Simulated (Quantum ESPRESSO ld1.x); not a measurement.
ld1.x (Quantum ESPRESSO 7.5) input

```
 &input
    zed=98.0,
    iswitch=1,
    rel=2,
    dft='SLA-VWN',
    config='[Ar] 3d7',
    rel_dist='energy',
    verbosity='high',
    lsmall=.true.,
    prefix='ld1',
    max_out_wfc=37,
    file_charge='ld1.rho',
 /
```

Command: `OMP_NUM_THREADS=1 ld1.x < ld1.in > ld1.out`

It prints (banner and zero overlaps left out):

```
     Program LD1 v.7.5 starts

     --------------------------- All-electron run ----------------------------

     dirac relativistic calculation

     atomic number is 98.00
     dft =SLA-VWN   lsd =0 sic =0 latt =0  beta=0.20 tr2=1.0E-14
     Exchange-correlation= SLA-VWN
                           (   1   2   0   0   0   0   0)
     mesh =2149 r(mesh) =  99.38811 a.u. xmin = -8.00 dx = 0.00800
     1 Ry =  13.60569312 eV, c = 137.03599908

     n l j   nl                  e(Ry)          e(Ha)          e(eV)
     Spin orbit split results
     1 0 0.5 1S 1( 2.00)  -10356.460128553   -5178.230064277-140906.8183496
     2 0 0.5 2S 1( 2.00)   -2301.619784684   -1150.809892342 -31315.1324762
     2 1 0.5 2P 1( 2.00)   -2239.703589762   -1119.851794881 -30472.7197288
     2 1 1.5 2P 1( 4.00)   -1849.230387404    -924.615193702 -25160.0611647
     3 0 0.5 3S 1( 2.00)    -856.392494448    -428.196247224 -11651.8134723
     3 1 0.5 3P 1( 2.00)    -830.549372533    -415.274686266 -11300.1998862
     3 1 1.5 3P 1( 4.00)    -731.951546549    -365.975773275  -9958.7081232
     3 2 1.5 3D 1( 4.00)    -695.748462629    -347.874231315  -9466.1400733
     3 2 2.5 3D 1( 3.00)    -675.838951188    -337.919475594  -9195.2573704
     Averaged results
     1 0     1S 1( 2.00)  -10356.460128553   -5178.230064277-140906.8183496
     2 0     2S 1( 2.00)   -2301.619784684   -1150.809892342 -31315.1324762
     2 1     2P 1( 6.00)   -1979.388121523    -989.694060761 -26930.9473527
     3 0     3S 1( 2.00)    -856.392494448    -428.196247224 -11651.8134723
     3 1     3P 1( 6.00)    -764.817488544    -382.408744272 -10405.8720442
     3 2     3D 1( 7.00)    -683.802755765    -341.901377882  -9303.6104516

     final scf error:  4.6E-16 reached in  17 iterations

     Etot =  -54919.361656 Ry,  -27459.680828 Ha, -747215.981203 eV

     Ekin =   72631.994562 Ry,   36315.997281 Ha,  988208.628925 eV
     Encl = -133750.089826 Ry,  -66875.044913 Ha,-1819762.677348 eV
     Eh   =    6819.828839 Ry,    3409.914419 Ha,   92788.498334 eV
     Exc  =    -621.095231 Ry,    -310.547616 Ha,   -8450.431115 eV

     normalization and overlap integrals

     s(1S/1S) =  1.000000  <r> =   0.0124  <r2> =    0.0002  r(max) =   0.0072
     LC norm =  0.85156026 + SC norm =  0.14843974 =  1.00000000
     s(2S/2S) =  1.000000  <r> =   0.0509  <r2> =    0.0031  r(max) =   0.0438
     LC norm =  0.96434748 + SC norm =  0.03565252 =  1.00000000
     s(2P/2P) =  1.000000  <r> =   0.0408  <r2> =    0.0021  r(max) =   0.0313
     LC norm =  0.96427546 + SC norm =  0.03572454 =  1.00000000
     s(2P/2P) =  1.000000  <r> =   0.0518  <r2> =    0.0033  r(max) =   0.0404
     LC norm =  0.97056334 + SC norm =  0.02943666 =  1.00000000
     s(3S/3S) =  1.000000  <r> =   0.1295  <r2> =    0.0193  r(max) =   0.1218
     LC norm =  0.98689134 + SC norm =  0.01310866 =  1.00000000
     s(3P/3P) =  1.000000  <r> =   0.1208  <r2> =    0.0171  r(max) =   0.1125
     LC norm =  0.98697239 + SC norm =  0.01302761 =  1.00000000
     s(3P/3P) =  1.000000  <r> =   0.1385  <r2> =    0.0223  r(max) =   0.1299
     LC norm =  0.98871192 + SC norm =  0.01128808 =  1.00000000
     s(3D/3D) =  1.000000  <r> =   0.1183  <r2> =    0.0163  r(max) =   0.0998
     LC norm =  0.98893137 + SC norm =  0.01106863 =  1.00000000
     s(3D/3D) =  1.000000  <r> =   0.1234  <r2> =    0.0176  r(max) =   0.1038
     LC norm =  0.98934064 + SC norm =  0.01065936 =  1.00000000

     LC charge = 24.26894229 + SC charge =  0.73105771 = 25.00000000

     ------------------------ End of All-electron run ------------------------
```

Run on one thread of a shared host, so times are rough (Intel(R) Xeon(R) Processor @ 2.60GHz): 0.59 s of CPU time, 0.62 s wall, 17 iterations on 2149 mesh points.
